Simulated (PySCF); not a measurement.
Cl2Hg, charge +1, doublet, geometry from GFN2-xTB (such geometries of metal compounds can be far from the true shape) (a state made from the parent by changing its charge; the spin is typed, not shown lowest) (core potentials on Hg).

PySCF was given this input:
```python
from pyscf import gto, scf, dft

mol = gto.Mole()
mol.atom = '''
    Hg    0.000000    0.000000    0.000000
    Cl   -0.000000   -0.000000   -2.413138
    Cl    0.000000    0.000000    2.413138
'''
mol.basis = 'def2-svp'
mol.ecp = {'Hg': 'def2-svp'}
mol.charge = 1
mol.spin = 1
mol.verbose = 4
mol.build()

mf = dft.UKS(mol)
mf.xc = 'wb97m_v'
mf.kernel()
```

What does this run give for the HOMO energy, nuclear repulsion energy, Mulliken (on the basis functions themselves) charges in atom order, total energy, number of basis functions, <S^2>?


| Property | Result |
|---|---|
| HOMO energy | -15.51 eV |
| nuclear repulsion energy | 180.8047 Eh |
| Mulliken (on the basis functions themselves) charges in atom order | Hg1 0.81, Cl2 0.09, Cl3 0.09 |
| total energy | -1073.0989 Eh |
| number of basis functions | 68 |
| <S^2> | 0.758 |

These values belong to the state on which the SCF converged, which isn't shown to be the lowest.
